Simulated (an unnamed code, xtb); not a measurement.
One start, two levels: GeF(CH3)3, start shape: square pyramidal with the centre at the apex.

```xyz
14

Ge     0.2446     0.9155     0.2847
F     -0.0751     1.6142    -1.3340
C     -1.7219     0.6761     0.1775
H     -1.9581    -0.0526    -0.5979
H     -2.0979     0.3200     1.1366
H     -2.1919     1.6293    -0.0652
C      0.0804    -0.9565     0.9208
H     -0.2604    -1.5903     0.1021
H      1.0506    -1.3079     1.2720
H     -0.6393    -1.0013     1.7381
C      1.6930     0.0566    -0.7644
H      2.6587     0.4342    -0.4284
H      1.6556    -1.0232    -0.6201
H      1.5616     0.2861    -1.8219
```
Charge 0, spin multiplicity 1.

With GFN2-xTB as run in xtb the first stationary point (minimum) lies 96.9 kcal/mol below the start; the intended bonds are there, in a shape that is four-coordinate with largest angles of 115° and 115°; point group C3v.

Question: What does PBE0/def2-TZVP, restricted in the unnamed code give from the same start?

Answer: The same connectivity: the first stationary point (minimum) lies 129.8 kcal/mol below the start; the intended bonds are there, in a shape that is tetrahedral; point group C3v.
Bond lengths (Å): Ge1–F2 1.759, Ge1–C3 1.944, Ge1–C7 1.944, Ge1–C11 1.944, C3–H4 1.091, C3–H5 1.092, C3–H6 1.091, C7–H8 1.091, C7–H9 1.092, C7–H10 1.091, C11–H12 1.092, C11–H13 1.091, C11–H14 1.091; angles (°): F2–Ge1–C3 105.1, F2–Ge1–C7 105.1, F2–Ge1–C11 105.1, C3–Ge1–C7 113.5, C3–Ge1–C11 113.5, C7–Ge1–C11 113.5, Ge1–C3–H4 110.1, Ge1–C3–H5 110.7, Ge1–C3–H6 110.1, H4–C3–H5 108.6, H4–C3–H6 108.7, H5–C3–H6 108.6, Ge1–C7–H8 110.1, Ge1–C7–H9 110.7 (the first ones only).  Bonds are judged by distance (1.2 times the sum of covalent radii, 1.32 for bridging hydrogen, 1.5 where pieces are held stiffly; atoms across a flat four-ring of two O, N, S or halogen bridges, and doubly bridged s-block atoms, are not joined).
